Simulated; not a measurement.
The fluorine ion F+, configuration [He] 2s2 2p4.

All-electron calculation, Dirac Kohn-Sham, PBE, spin-unpolarised, spherical densities, finite nucleus; open shells fill j = l - 1/2 first; Fermi nuclear charge, rms radius 2.8976 fm. Program: a radial shooting solver on a logarithmic mesh with Libxc functionals.

Energy parts (hartree):
| part | energy |
|---|---|
| total | -99.03362 |
| kinetic | 98.99964 |
| electron-nucleus | -232.20216 |
| Hartree | 43.87730 |
| exchange-correlation | -9.70840 |

Orbitals (lengths in bohr, moments of r in powers of bohr; <r^-3> diverges for s and p1/2; r(max) is where P^2 peaks):
| orbital | occ. | eigenvalue (hartree) | <1/r> | <r^4> | <r^-3> | r(max) |
|---|---|---|---|---|---|---|
| 1s1/2 | 2 | -25.13919 | 8.632 | 0.004604 | - | 0.1143 |
| 2s1/2 | 2 | -1.74113 | 1.517 | 2.386 | - | 0.7519 |
| 2p1/2 | 2 | -1.04181 | 1.377 | 3.672 | - | 0.6806 |
| 2p3/2 | 2 | -1.03907 | 1.374 | 3.697 | 9.038 | 0.6818 |

The highest occupied level is 2p3/2 at -28.275 eV. For comparison, the ionisation energy in NIST's Atomic Spectra Database is 34.971 eV (measured). In exact Kohn-Sham theory the highest level is minus the ionisation energy, but local and semilocal functionals leave it too shallow, through self-interaction and a potential that decays too fast; potentials with the right tail come closer. The electron density at the nucleus is 467.3 e/bohr^3.

Beside tabulated values, note that spin-unpolarised runs miss the spin-polarisation part of the exchange energy of open shells.

Timing: the run behind this took 0.04 s of wall time on one thread of Arm Neoverse V2. The host was shared with other jobs, which can slow a run.
